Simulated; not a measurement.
Pa III, 89 electrons, occupied as [Rn] 5f2 6d1.

All-electron calculation, Dirac Kohn-Sham, PBE, spin-unpolarised, spherical densities, finite nucleus; open shells are shared between the two j in proportion to 2j + 1; Fermi nuclear charge, rms radius 5.6995 fm. Program: a radial shooting solver on a logarithmic mesh with Libxc functionals.

Energy parts (eV):
part                       energy
total                  -742482.14
kinetic                 902851.65
electron-nucleus      -1909082.16
Hartree                 276498.71
exchange-correlation    -12750.35

Orbitals (lengths in bohr, moments of r in powers of bohr; r(90%) holds 90 % of the orbital's charge):
| orbital | occ. | eigenvalue (eV) | <r^4> | <r^2> | r(90%) | small-component weight |
|---|---|---|---|---|---|---|
| 1s1/2 | 2 | -112641.8 | 2.080e-07 | 0.0002703 | 0.0257 | 1.24e-01 |
| 2s1/2 | 2 | -20961.71 | 0.00002838 | 0.003988 | 0.0909 | 2.92e-02 |
| 2p1/2 | 2 | -20225.37 | 0.00001626 | 0.002751 | 0.0788 | 2.93e-02 |
| 2p3/2 | 4 | -16600.40 | 0.00003017 | 0.003918 | 0.0922 | 2.49e-02 |
| 3s1/2 | 2 | -5280.359 | 0.001010 | 0.02579 | 0.221 | 1.00e-02 |
| 3p1/2 | 2 | -4941.298 | 0.0008572 | 0.02317 | 0.213 | 9.96e-03 |
| 3p3/2 | 4 | -4108.593 | 0.001346 | 0.02931 | 0.238 | 8.66e-03 |
| 3d3/2 | 4 | -3562.183 | 0.0008546 | 0.02203 | 0.213 | 8.56e-03 |
| 3d5/2 | 6 | -3392.203 | 0.0009730 | 0.02367 | 0.220 | 8.23e-03 |
| 4s1/2 | 2 | -1344.494 | 0.02065 | 0.1200 | 0.467 | 3.61e-03 |
| 4p1/2 | 2 | -1191.400 | 0.02107 | 0.1198 | 0.470 | 3.51e-03 |
| 4p3/2 | 4 | -975.5664 | 0.03182 | 0.1476 | 0.521 | 3.01e-03 |
| 4d3/2 | 4 | -729.1383 | 0.03370 | 0.1476 | 0.531 | 2.80e-03 |
| 4d5/2 | 6 | -689.3100 | 0.03781 | 0.1566 | 0.546 | 2.68e-03 |
| 4f5/2 | 6 | -365.7987 | 0.04148 | 0.1518 | 0.559 | 2.34e-03 |
| 4f7/2 | 8 | -355.5326 | 0.04388 | 0.1563 | 0.567 | 2.29e-03 |
| 5s1/2 | 2 | -305.6332 | 0.3822 | 0.5217 | 0.965 | 1.14e-03 |
| 5p1/2 | 2 | -246.6768 | 0.4629 | 0.5689 | 1.01 | 1.05e-03 |
| 5p3/2 | 4 | -196.4828 | 0.7059 | 0.7020 | 1.13 | 8.81e-04 |
| 5d3/2 | 4 | -109.8643 | 1.237 | 0.9029 | 1.30 | 6.91e-04 |
| 5d5/2 | 6 | -102.4581 | 1.406 | 0.9616 | 1.34 | 6.54e-04 |
| 5f5/2 | 0.857143 | -15.3463 | 18.15 | 2.874 | 2.49 | 2.68e-04 |
| 5f7/2 | 1.14286 | -14.6234 | 20.66 | 3.051 | 2.57 | 2.55e-04 |
| 6s1/2 | 2 | -58.1691 | 9.342 | 2.555 | 2.15 | 2.75e-04 |
| 6p1/2 | 2 | -41.3007 | 15.16 | 3.209 | 2.43 | 2.19e-04 |
| 6p3/2 | 4 | -33.0854 | 25.10 | 4.119 | 2.76 | 1.71e-04 |
| 6d3/2 | 0.4 | -14.3604 | 120.4 | 8.646 | 4.11 | 8.07e-05 |
| 6d5/2 | 0.6 | -13.7187 | 139.4 | 9.317 | 4.26 | 7.47e-05 |

The highest occupied level is 6d5/2 at -13.719 eV. The density falls to 0.001 e/bohr^3 at r = 4.11 bohr. Summed over all electrons, <r^2> = 62.61 bohr^2, which gives a Langevin (diamagnetic) susceptibility term of -49.6 x 10^-6 cm^3/mol.

Run time: the calculation behind this needed 0.23 s of wall time on one thread (processor not recorded).
